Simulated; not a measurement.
def2 core potentials replace the inner electrons of Bi.

Computed with B3LYP-D3(BJ)/def2-SVP. No frequencies were computed at this level.

Input:
```yaml
crystal:
  periodic: [false, false, false]
  atoms:
    - { symbol: C, position_ang: [2.074311, -0.398082, -1.601891] }
    - { symbol: H, position_ang: [2.34347, -0.604036, -0.573467] }
    - { symbol: H, position_ang: [2.39173, -1.227685, -2.220742] }
    - { symbol: H, position_ang: [2.583403, 0.498433, -1.927791] }
    - { symbol: C, position_ang: [-0.034246, 2.151879, -1.553092] }
    - { symbol: H, position_ang: [0.919177, 2.496563, -1.929039] }
    - { symbol: H, position_ang: [-0.82725, 2.630843, -2.113417] }
    - { symbol: H, position_ang: [-0.12443, 2.428809, -0.510208] }
    - { symbol: Bi, position_ang: [-0.176968, -0.108495, -1.807387] }
    - { symbol: C, position_ang: [-2.173704, 0.275273, -5.008867] }
    - { symbol: H, position_ang: [-2.551295, 1.178389, -4.546477] }
    - { symbol: H, position_ang: [-2.4339, 0.282127, -6.05974] }
    - { symbol: H, position_ang: [-2.633359, -0.582511, -4.538023] }
    - { symbol: C, position_ang: [0.091309, -2.103894, -5.013384] }
    - { symbol: H, position_ang: [-0.786633, -2.522231, -4.541198] }
    - { symbol: H, position_ang: [0.083162, -2.361597, -6.06483] }
    - { symbol: H, position_ang: [0.97618, -2.525684, -4.554023] }
    - { symbol: Bi, position_ang: [0.087775, 0.158755, -4.748971] }
    - { symbol: C, position_ang: [2.170023, -0.272159, 5.013305] }
    - { symbol: H, position_ang: [2.549112, -1.174399, 4.550426] }
    - { symbol: H, position_ang: [2.630015, 0.586515, 4.544411] }
    - { symbol: H, position_ang: [2.428283, -0.280265, 6.064644] }
    - { symbol: C, position_ang: [-0.097787, 2.103523, 5.013443] }
    - { symbol: H, position_ang: [0.781226, 2.523524, 4.544746] }
    - { symbol: H, position_ang: [-0.981532, 2.524179, 4.550883] }
    - { symbol: H, position_ang: [-0.094088, 2.361012, 6.064972] }
    - { symbol: Bi, position_ang: [-0.090928, -0.159532, 4.747403] }
    - { symbol: C, position_ang: [-2.072439, 0.394576, 1.598765] }
    - { symbol: H, position_ang: [-2.339379, 0.602136, 0.570094] }
    - { symbol: H, position_ang: [-2.579849, -0.504078, 1.921367] }
    - { symbol: H, position_ang: [-2.393424, 1.221952, 2.21876] }
    - { symbol: C, position_ang: [0.042834, -2.150838, 1.552707] }
    - { symbol: H, position_ang: [-0.910198, -2.498222, 1.927153] }
    - { symbol: H, position_ang: [0.134775, -2.426315, 0.509603] }
    - { symbol: H, position_ang: [0.836313, -2.628661, 2.113328] }
    - { symbol: Bi, position_ang: [0.17841, 0.110098, 1.806439] }
basis:
  gaussian: { orbitals: def2-svp }
hamiltonian:
  xc: b3lyp
  dispersion: d3bj
relax:
  max_steps: 150
  f_tol: 0.02
scf:
  lower_state_search: light
```

Output:

```
[...]
these checks for a lower state are left out or cut short: starts, cluster_reference, orbital_swaps, neighbouring_geometries, increment
4076 factors; integrals over basis functions are off by at most 4.0e-4 eV
mean field -32051.62977528 eV, -1177.8756688664 hartree, gradient 2.7e-5 eV, S^2 0.000000; 0 other end points of the search recorded, 0 dependent functions left out
reference -32051.63025757 eV, -1177.8756865906 hartree; 82, 82 occupied and 254, 254 virtual orbitals, 4076 factors
relax step   2: F+E_penalty+E_count = -32053.88768362 eV  Δ(F+E_penalty+E_count) = +1.464e-2 eV  max|allowed force component| = 1.038e0 eV/Å  Δτ_max = 0.1924 Å  (29 SCF iters, rejected (line search))
these checks for a lower state are left out or cut short: starts, cluster_reference, orbital_swaps, neighbouring_geometries, increment
4076 factors; integrals over basis functions are off by at most 4.0e-4 eV
mean field evaluation 32: about -32051.8291 eV, gradient 2.0e-5 eV
mean field -32051.82908302 eV, -1177.8829932908 hartree, gradient 2.0e-5 eV, S^2 0.000000; 0 other end points of the search recorded, 0 dependent functions left out
reference -32051.82956273 eV, -1177.8830109200 hartree; 82, 82 occupied and 254, 254 virtual orbitals, 4076 factors
relax step   3: F+E_penalty+E_count = -32054.10717406 eV  Δ(F+E_penalty+E_count) = -2.049e-1 eV  max|allowed force component| = 1.489e-1 eV/Å  Δτ_max = 0.0929 Å  (30 SCF iters, accepted)
these checks for a lower state are left out or cut short: starts, cluster_reference, orbital_swaps, neighbouring_geometries, increment
4076 factors; integrals over basis functions are off by at most 4.0e-4 eV
mean field -32051.88503701 eV, -1177.8850495623 hartree, gradient 1.3e-5 eV, S^2 0.000000; 0 other end points of the search recorded, 0 dependent functions left out
reference -32051.88552121 eV, -1177.8850673561 hartree; 82, 82 occupied and 254, 254 virtual orbitals, 4076 factors
relax step   4: F+E_penalty+E_count = -32054.13067297 eV  Δ(F+E_penalty+E_count) = -2.350e-2 eV  max|allowed force component| = 7.592e-2 eV/Å  Δτ_max = 0.1000 Å  (30 SCF iters, accepted)
these checks for a lower state are left out or cut short: starts, cluster_reference, orbital_swaps, neighbouring_geometries, increment
4076 factors; integrals over basis functions are off by at most 4.1e-4 eV
mean field -32051.91902240 eV, -1177.8862985020 hartree, gradient 1.7e-5 eV, S^2 0.000000; 0 other end points of the search recorded, 0 dependent functions left out
reference -32051.91951310 eV, -1177.8863165351 hartree; 82, 82 occupied and 254, 254 virtual orbitals, 4076 factors
relax step   5: F+E_penalty+E_count = -32054.13541829 eV  Δ(F+E_penalty+E_count) = -4.745e-3 eV  max|allowed force component| = 1.641e-1 eV/Å  Δτ_max = 0.1463 Å  (29 SCF iters, accepted)
these checks for a lower state are left out or cut short: starts, cluster_reference, orbital_swaps, neighbouring_geometries, increment
4076 factors; integrals over basis functions are off by at most 4.1e-4 eV
mean field -32051.94447382 eV, -1177.8872338245 hartree, gradient 9.8e-6 eV, S^2 0.000000; 0 other end points of the search recorded, 0 dependent functions left out
reference -32051.94496673 eV, -1177.8872519388 hartree; 82, 82 occupied and 254, 254 virtual orbitals, 4076 factors
relax step   6: F+E_penalty+E_count = -32054.14612548 eV  Δ(F+E_penalty+E_count) = -1.071e-2 eV  max|allowed force component| = 7.546e-2 eV/Å  Δτ_max = 0.0514 Å  (32 SCF iters, accepted)
these checks for a lower state are left out or cut short: starts, cluster_reference, orbital_swaps, neighbouring_geometries, increment
4076 factors; integrals over basis functions are off by at most 4.0e-4 eV
mean field -32051.94919302 eV, -1177.8874072521 hartree, gradient 1.1e-5 eV, S^2 0.000000; 0 other end points of the search recorded, 0 dependent functions left out
reference -32051.94968624 eV, -1177.8874253775 hartree; 82, 82 occupied and 254, 254 virtual orbitals, 4076 factors
relax step   7: F+E_penalty+E_count = -32054.15304729 eV  Δ(F+E_penalty+E_count) = -6.922e-3 eV  max|allowed force component| = 2.076e-2 eV/Å  Δτ_max = 0.0667 Å  (31 SCF iters, accepted)
these checks for a lower state are left out or cut short: starts, cluster_reference, orbital_swaps, neighbouring_geometries, increment
4076 factors; integrals over basis functions are off by at most 4.0e-4 eV
mean field evaluation 64: about -32051.9544 eV, gradient 1.0e-4 eV
mean field -32051.95441931 eV, -1177.8875993146 hartree, gradient 9.6e-6 eV, S^2 0.000000; 0 other end points of the search recorded, 0 dependent functions left out
reference -32051.95491321 eV, -1177.8876174653 hartree; 82, 82 occupied and 254, 254 virtual orbitals, 4076 factors
relax step   8: F+E_penalty+E_count = -32054.15486165 eV  Δ(F+E_penalty+E_count) = -1.814e-3 eV  max|allowed force component| = 4.820e-3 eV/Å  Δτ_max = 0.0453 Å  (31 SCF iters, accepted)
these checks for a lower state are left out or cut short: starts, cluster_reference, orbital_swaps, neighbouring_geometries, increment
4076 factors; integrals over basis functions are off by at most 4.1e-4 eV
mean field -32051.95072891 eV, -1177.8874636949 hartree, gradient 1.9e-5 eV, S^2 0.000000; 0 other end points of the search recorded, 0 dependent functions left out
reference -32051.95122427 eV, -1177.8874818990 hartree; 82, 82 occupied and 254, 254 virtual orbitals, 4076 factors
relax step   9: F+E_penalty+E_count = -32054.14337449 eV  Δ(F+E_penalty+E_count) = +1.149e-2 eV  max|allowed force component| = 2.751e-1 eV/Å  Δτ_max = 0.1719 Å  (29 SCF iters, rejected (line search))
these checks for a lower state are left out or cut short: starts, cluster_reference, orbital_swaps, neighbouring_geometries, increment
4076 factors; integrals over basis functions are off by at most 4.0e-4 eV
mean field -32051.96080966 eV, -1177.8878341556 hartree, gradient 1.1e-5 eV, S^2 0.000000; 0 other end points of the search recorded, 0 dependent functions left out
reference -32051.96130460 eV, -1177.8878523445 hartree; 82, 82 occupied and 254, 254 virtual orbitals, 4076 factors
relax step  10: F+E_penalty+E_count = -32054.15587547 eV  Δ(F+E_penalty+E_count) = -1.014e-3 eV  max|allowed force component| = 6.969e-2 eV/Å  Δτ_max = 0.0849 Å  (30 SCF iters, accepted)
these checks for a lower state are left out or cut short: starts, cluster_reference, orbital_swaps, neighbouring_geometries, increment
4076 factors; integrals over basis functions are off by at most 4.0e-4 eV
mean field -32051.95956475 eV, -1177.8877884061 hartree, gradient 9.1e-6 eV, S^2 0.000000; 0 other end points of the search recorded, 0 dependent functions left out
reference -32051.96005948 eV, -1177.8878065872 hartree; 82, 82 occupied and 254, 254 virtual orbitals, 4076 factors
relax step  11: F+E_penalty+E_count = -32054.15604071 eV  Δ(F+E_penalty+E_count) = -1.652e-4 eV  max|allowed force component| = 6.881e-2 eV/Å  Δτ_max = 0.0096 Å  (33 SCF iters, accepted)
these checks for a lower state are left out or cut short: starts, cluster_reference, orbital_swaps, neighbouring_geometries, increment
4076 factors; integrals over basis functions are off by at most 4.0e-4 eV
mean field -32051.96216947 eV, -1177.8878841276 hartree, gradient 9.4e-6 eV, S^2 0.000000; 0 other end points of the search recorded, 0 dependent functions left out
reference -32051.96266439 eV, -1177.8879023158 hartree; 82, 82 occupied and 254, 254 virtual orbitals, 4076 factors
relax step  12: F+E_penalty+E_count = -32054.15709868 eV  Δ(F+E_penalty+E_count) = -1.058e-3 eV  max|allowed force component| = 2.806e-3 eV/Å  Δτ_max = 0.0138 Å  (33 SCF iters, accepted)
these checks for a lower state are left out or cut short: starts, cluster_reference, orbital_swaps, neighbouring_geometries, increment
4076 factors; integrals over basis functions are off by at most 4.0e-4 eV
mean field evaluation 96: about -32051.8940 eV, gradient 1.1e0 eV
mean field -32051.96347931 eV, -1177.8879322636 hartree, gradient 9.4e-6 eV, S^2 0.000000; 0 other end points of the search recorded, 0 dependent functions left out
reference -32051.96397442 eV, -1177.8879504586 hartree; 82, 82 occupied and 254, 254 virtual orbitals, 4076 factors
relax step  13: F+E_penalty+E_count = -32054.15724553 eV  Δ(F+E_penalty+E_count) = -1.469e-4 eV  max|allowed force component| = 7.587e-3 eV/Å  Δτ_max = 0.0222 Å  (32 SCF iters, accepted)
these checks for a lower state are left out or cut short: starts, cluster_reference, orbital_swaps, neighbouring_geometries, increment
4076 factors; integrals over basis functions are off by at most 4.0e-4 eV
mean field -32051.96322564 eV, -1177.8879229413 hartree, gradient 9.1e-6 eV, S^2 0.000000; 0 other end points of the search recorded, 0 dependent functions left out
reference -32051.96372088 eV, -1177.8879411412 hartree; 82, 82 occupied and 254, 254 virtual orbitals, 4076 factors
relax step  14: F+E_penalty+E_count = -32054.15719469 eV  Δ(F+E_penalty+E_count) = +5.084e-5 eV  max|allowed force component| = 2.451e-2 eV/Å  Δτ_max = 0.0323 Å  (31 SCF iters, rejected (line search))
these checks for a lower state are left out or cut short: starts, cluster_reference, orbital_swaps, neighbouring_geometries, increment
4076 factors; integrals over basis functions are off by at most 4.0e-4 eV
mean field -32051.96386729 eV, -1177.8879465216 hartree, gradient 2.1e-5 eV, S^2 0.000000; 0 other end points of the search recorded, 0 dependent functions left out
reference -32051.96436252 eV, -1177.8879647208 hartree; 82, 82 occupied and 254, 254 virtual orbitals, 4076 factors
relax step  15: F+E_penalty+E_count = -32054.15735560 eV  Δ(F+E_penalty+E_count) = -1.101e-4 eV  max|allowed force component| = 2.442e-3 eV/Å  Δτ_max = 0.0159 Å  (24 SCF iters, accepted)
4076 factors; integrals over basis functions are off by at most 4.0e-4 eV
mean field evaluation 128: about -32051.9639 eV, gradient 3.0e-2 eV
mean field -32051.96386729 eV, -1177.8879465216 hartree, gradient 2.1e-5 eV, S^2 0.000000; 1 other end points of the search recorded, 0 dependent functions left out
reference -32051.96436252 eV, -1177.8879647208 hartree; 82, 82 occupied and 254, 254 virtual orbitals, 4076 factors
Total energy: -32054.15785082 eV, -1177.9685739291 hartree
Atom 0 at     2.268528    -0.253946    -1.721310 Å, force     0.001089    -0.000837    -0.001266 eV/Å
Atom 1 at     2.564481    -0.127101    -0.670601 Å, force    -0.000684     0.000031    -0.000654 eV/Å
Atom 2 at     2.524109    -1.268154    -2.059240 Å, force    -0.000331     0.000700     0.000452 eV/Å
Atom 3 at     2.779835     0.490158    -2.346711 Å, force    -0.000554    -0.000321     0.000921 eV/Å
Atom 4 at     0.140255     2.330194    -1.652846 Å, force     0.000473     0.002442     0.000201 eV/Å
Atom 5 at     0.945791     2.709930    -2.295600 Å, force    -0.001218    -0.000794     0.001472 eV/Å
Atom 6 at    -0.817304     2.785901    -1.942064 Å, force     0.002097    -0.001003     0.000916 eV/Å
Atom 7 at     0.358794     2.562090    -0.601045 Å, force    -0.000226    -0.000931    -0.002107 eV/Å
Atom 8 at    -0.013752     0.040072    -1.876725 Å, force    -0.000375     0.001143    -0.001497 eV/Å
Atom 9 at    -2.206500     0.283785    -5.075041 Å, force    -0.001913    -0.000991     0.001457 eV/Å
Atom 10 at    -2.542863     1.282684    -4.762860 Å, force     0.000610    -0.001206    -0.000325 eV/Å
Atom 11 at    -2.492048     0.110135    -6.122299 Å, force     0.000650    -0.000117     0.001386 eV/Å
Atom 12 at    -2.662159    -0.481970    -4.432658 Å, force     0.000160     0.000988    -0.000830 eV/Å
Atom 13 at     0.100513    -2.134259    -5.064971 Å, force     0.000126    -0.001299     0.002402 eV/Å
Atom 14 at    -0.694847    -2.550764    -4.431996 Å, force     0.000657     0.000049    -0.000497 eV/Å
Atom 15 at    -0.071718    -2.416134    -6.113404 Å, force     0.000009     0.000379     0.000938 eV/Å
Atom 16 at     1.078128    -2.515321    -4.737224 Å, force    -0.000522     0.000576    -0.000089 eV/Å
Atom 17 at     0.093358     0.169381    -4.899986 Å, force     0.001017     0.002231    -0.000856 eV/Å
Atom 18 at     2.204740    -0.280477     5.077280 Å, force     0.001832     0.000906    -0.001010 eV/Å
Atom 19 at     2.543336    -1.278568     4.764937 Å, force    -0.000632     0.001156     0.000312 eV/Å
Atom 20 at     2.659897     0.486506     4.436009 Å, force    -0.000428    -0.000924     0.000761 eV/Å
Atom 21 at     2.488539    -0.106969     6.125038 Å, force    -0.000335     0.000073    -0.001430 eV/Å
Atom 22 at    -0.106671     2.133316     5.066174 Å, force    -0.000278     0.001252    -0.001894 eV/Å
Atom 23 at     0.688789     2.551806     4.434633 Å, force    -0.000640    -0.000295     0.000477 eV/Å
Atom 24 at    -1.084533     2.512866     4.737407 Å, force     0.000531    -0.000632     0.000121 eV/Å
Atom 25 at     0.063608     2.414632     6.115077 Å, force    -0.000024    -0.000117    -0.001000 eV/Å
Atom 26 at    -0.095111    -0.170195     4.899491 Å, force    -0.000370    -0.001697     0.000233 eV/Å
Atom 27 at    -2.267970     0.249921     1.719685 Å, force    -0.001044     0.000953     0.000936 eV/Å
Atom 28 at    -2.562813     0.122865     0.668694 Å, force     0.000472     0.000015     0.000661 eV/Å
Atom 29 at    -2.777776    -0.495858     2.344318 Å, force     0.000738     0.000254    -0.000866 eV/Å
Atom 30 at    -2.526452     1.263270     2.057989 Å, force     0.000334    -0.000672    -0.000441 eV/Å
Atom 31 at    -0.132866    -2.328564     1.650977 Å, force    -0.000284    -0.002426    -0.000622 eV/Å
Atom 32 at    -0.938084    -2.710853     2.292619 Å, force     0.001238     0.001044    -0.001442 eV/Å
Atom 33 at    -0.349704    -2.560340     0.598796 Å, force     0.000226     0.000738     0.002152 eV/Å
Atom 34 at     0.825580    -2.781965     1.940884 Å, force    -0.002131     0.001009    -0.000937 eV/Å
Atom 35 at     0.014990    -0.038171     1.876473 Å, force    -0.000269    -0.001679     0.001965 eV/Å
Dipole moment:    -0.000003     0.000047    -0.000058 e Å
```

Cost: around 24 core-minutes (rough).
